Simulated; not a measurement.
Values are calculated unless marked as measured or tabulated.
Q: Ionisation ladder of radium, from Ra XXIII to Ra XLIV. Each ion is in the ground configuration listed by NIST, and IE = E(next ion) - E(this ion). Level of theory: non-relativistic Kohn-Sham, LDA (Slater exchange, Perdew-Wang correlation), spin-unpolarised, spherical densities, point nucleus; relativity is left out, which matters for an element this heavy (a radial shooting solver on a logarithmic mesh with Libxc functionals).

| species | configuration | IE, Delta-SCF (eV) | -e(HOMO) (eV) | HOMO |
|---|---|---|---|---|
| Ra XXIII | [Kr] 4d10 4f14 5s2 5p4 | ? | 590.38 | 5p |
| Ra XXIV | [Kr] 4d10 4f14 5s2 5p3 | 634.49 | 619.72 | 5p |
| Ra XXV | [Kr] 4d10 4f14 5s2 5p2 | 664.17 | 649.30 | 5p |
| Ra XXVI | [Kr] 4d10 4f14 5s2 5p1 | 694.00 | 679.07 | 5p |
| Ra XXVII | [Kr] 4d10 4f14 5s2 | 773.86 | 758.54 | 5s |
| Ra XXVIII | [Kr] 4d10 4f14 5s1 | 804.30 | 789.16 | 5s |
| Ra XXIX | [Kr] 4d10 4f14 | ? | 1014.0 | 4f |
| Ra XXX | [Kr] 4d10 4f13 | 1101.4 | 1071.9 | 4f |
| Ra XXXI | [Kr] 4d10 4f12 | 1161.0 | 1131.0 | 4f |
| Ra XXXII | [Kr] 4d10 4f11 | 1221.7 | 1191.2 | 4f |
| Ra XXXIII | [Kr] 4d10 4f10 | 1283.5 | 1252.4 | 4f |
| Ra XXXIV | [Kr] 4d10 4f9 | 1346.4 | 1314.8 | 4f |
| Ra XXXV | [Kr] 4d10 4f8 | 1410.4 | 1378.2 | 4f |
| Ra XXXVI | [Kr] 4d10 4f7 | 1475.4 | 1442.7 | 4f |
| Ra XXXVII | [Kr] 4d10 4f6 | 1541.4 | 1508.2 | 4f |
| Ra XXXVIII | [Kr] 4d10 4f5 | 1608.5 | 1574.8 | 4f |
| Ra XXXIX | [Kr] 4d10 4f4 | ? | 1642.4 | 4f |
| Ra XL | [Kr] 4d10 4f3 | 1745.8 | 1711.0 | 4f |
| Ra XLI | [Kr] 4d10 4f2 | 1815.9 | 1780.7 | 4f |
| Ra XLII | [Kr] 4d10 4f1 | ? | 1851.3 | 4f |
| Ra XLIII | [Kr] 4d10 | 2220.4 | 2187.3 | 4d |
| Ra XLIV | [Kr] 4d9 | 2286.8 | 2253.5 | 4d |

Estimate the withheld Delta-SCF values.

A: Ra XXIII: 605.03 eV (NIST 630); Ra XXIX: 1042.9 eV (NIST 970); Ra XXXIX: 1676.6 eV (NIST 1680); Ra XLII: 1887.0 eV (NIST 1880).

Beside tabulated values, note that spin-unpolarised runs miss the spin-polarisation part of the exchange energy of open shells.

Timing: 23 timed runs behind this took 0.07 to 0.1 s of wall time each (median 0.08 s), on one thread (processor not recorded).
